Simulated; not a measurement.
Reaction (redistribution): `[BH2][SnH2][CH3]` + `C=C[SiH](F)OC` → `C=[CH][SnH2][CH3]` + `B[SiH](F)OC`

Computed with an electronic-structure code on PBE0-D4/def2-TZVP structures; ΔE is electronic, products minus reactants. CBS: MP2 limit from def2 TZ/QZ plus the TZ coupled-cluster correction, frozen cores. DFT in def2-TZVPP. B3LYP here is the variant with VWN-RPA as its local correlation; programs differ in this. Elements past krypton have def2 core potentials. For Sn outer-core shells are correlated without core-valence functions, which leaves a few kJ/mol of doubt a bond. Each species was taken in one conformer, which may not be the lowest.

```json
{"level": "PBE-D4", "ΔE (kJ/mol)": "39.5", "difference from CCSD(T)/CBS": "-0.1"}
{"level": "r2SCAN-D4", "ΔE (kJ/mol)": "44.7", "difference from CCSD(T)/CBS": "5.1"}
{"level": "PBE0-D4", "ΔE (kJ/mol)": "42.2", "difference from CCSD(T)/CBS": "2.6"}
{"level": "B3LYP-D4", "ΔE (kJ/mol)": "41.4", "difference from CCSD(T)/CBS": "1.8"}
{"level": "ωB97X-V", "ΔE (kJ/mol)": "39.4", "difference from CCSD(T)/CBS": "-0.2"}
{"level": "ωB97M-V", "ΔE (kJ/mol)": "44.4", "difference from CCSD(T)/CBS": "4.8"}
{"level": "B2PLYP", "ΔE (kJ/mol)": "40.2", "difference from CCSD(T)/CBS": "0.6"}
{"level": "PBE", "ΔE (kJ/mol)": "38.5", "difference from CCSD(T)/CBS": "-1.1"}
{"level": "B3LYP", "ΔE (kJ/mol)": "40.0", "difference from CCSD(T)/CBS": "0.4"}
{"level": "MP2/def2-TZVPP", "ΔE (kJ/mol)": "41.0", "difference from CCSD(T)/CBS": "1.4"}
{"level": "CCSD/def2-TZVPP", "ΔE (kJ/mol)": "40.8", "difference from CCSD(T)/CBS": "1.2"}
{"level": "CCSD(T)/def2-TZVPP", "ΔE (kJ/mol)": "40.1", "difference from CCSD(T)/CBS": "0.5"}
{"level": "HF/def2-QZVPP", "ΔE (kJ/mol)": "41.9", "difference from CCSD(T)/CBS": "2.3"}
{"level": "MP2/def2-QZVPP", "ΔE (kJ/mol)": "40.7", "difference from CCSD(T)/CBS": "1.1"}
{"level": "HF/CBS(def2)", "ΔE (kJ/mol)": "41.9", "difference from CCSD(T)/CBS": "2.3"}
{"level": "MP2/CBS(def2)", "ΔE (kJ/mol)": "40.6", "difference from CCSD(T)/CBS": "1.0"}
{"level": "CCSD(T)/CBS", "ΔE (kJ/mol)": "39.6", "difference from CCSD(T)/CBS": "0"}
```

Largest T1 diagnostic among the species: 0.012.

CCSD(T)/CBS has its own doubt, a few kJ/mol and more with outer-core shells, so smaller differences from it don't rank the levels.

Wall-clock times of runs on species here (10 to 13 atoms): PBE-D4/def2-TZVPP single point (4 runs), 1.8 to 7 s each on 2 to 4 threads, plus one NVIDIA H100 GPU for one of the runs; r2SCAN-D4/def2-TZVPP single point (4 runs), 2.7 to 7 s each on 2 to 4 threads, plus one NVIDIA H100 GPU for one of the runs; MP2/def2-QZVPP single point (4 runs), 9.5 to 21 s each on 2 to 4 threads, plus one NVIDIA H100 GPU for one of the runs; PBE0-D4/def2-TZVP vibrational analysis (3 runs), 1.9 to 2.4 min each on 2 to 4 threads. They ran on various AMD EPYC, Arm Neoverse and Intel Xeon processors (where recorded). Some hosts and some GPUs were shared, so the times are rough. The program was a development build.
